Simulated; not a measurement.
Reactions of C2H7FO2Sn (`C[O][SnH]([F])[O]C`).

Isolated molecules relaxed with PBE0-D4/def2-TZVP; ΔE leaves out vibrations. CBS: MP2 limit from def2 TZ/QZ plus the TZ coupled-cluster correction, frozen cores. This one scheme is used for every species. DFT in def2-TZVPP. B3LYP here is the variant with VWN-RPA as its local correlation; programs differ in this. Elements past krypton have def2 core potentials. For Ga, Ge, Sn, Zr outer-core shells are correlated without core-valence functions, which leaves a few kJ/mol of doubt a bond. Scalar relativity is left out up to krypton. Each species was taken in one conformer, which may not be the lowest.

```tsv
reaction	B3LYP-D4 (kcal/mol)	CCSD/CBS(def2) (kcal/mol)	CCSD(T)/CBS(def2) (kcal/mol)
`C[O][SnH]([F])[O]C` + `C=C([SiH3])NC` → `C[NH][SnH]([F])[O]C` + `C=C([SiH3])OC`	8.1	7.3	7.3
`C[O][SnH]([F])[O]C` + ethylene → `C[O][SnH2][F]` + `C=COC`	13.9	17.4	17.3
`C[O][SnH]([F])[O]C` + H₂S → `C[O][SnH]([SH])[O]C` + H–F	-0.5	-1.5	-2.2
`C[O][SnH]([F])[O]C` + `NB(N)O[SiH3]` → `C[O][SnH]([F])[O][SiH3]` + `COB(N)N`	-3.3	-4.1	-4.0
`C[O][SnH]([F])[O]C` → `C[O][Sn][F]` + CH₃OH	-13.2	-7.5	-6.7
`C[O][SnH]([F])[O]C` + `ClBCCl` → `C[O][SnH]([F])[Cl]` + `COBCCl`	-30.7	-30.0	-29.3
`C[O][SnH]([F])[O]C` + `CC(C)(C)[O][Ga]([F])[Cl]` → `C[O][Sn]([F])([O]C)[C](C)(C)C` + `[OH][Ga]([F])[Cl]`	-11.1	-12.6	-13.3
`C[O][SnH]([F])[O]C` + `[SiH3][O][Ge][Cl]` → `C[O][SnH]([F])[O][SiH3]` + `C[O][Ge][Cl]`	-3.3	-3.4	-3.5
`C[O][SnH]([F])[O]C` → `C[O][SnH2][F]` + `C=O`	29.4	32.4	32.8
`C[O][SnH]([F])[O]C` + `[F][Zr]([SH])([Cl])[Cl]` → `C[O][SnH]([SH])[O]C` + `[F][Zr]([F])([Cl])[Cl]`	-21.8	-21.4	-21.0
```

Largest T1 diagnostic: 0.017, for `C[O][Sn][F]`.

Wall-clock times of runs on species here (2 to 25 atoms): PBE0-D4/def2-TZVPP single point (26 runs), 0.15 to 9.5 s each on 2 to 6 threads, plus one NVIDIA H100 GPU for 6 of the runs; PBE0-D4/def2-TZVP vibrational analysis (17 runs), 1.2 s to 2.5 min each on 2 to 4 threads. They ran on various AMD EPYC and Arm Neoverse processors (where recorded). Some hosts and some GPUs were shared, so the times are rough. The program was a development build.
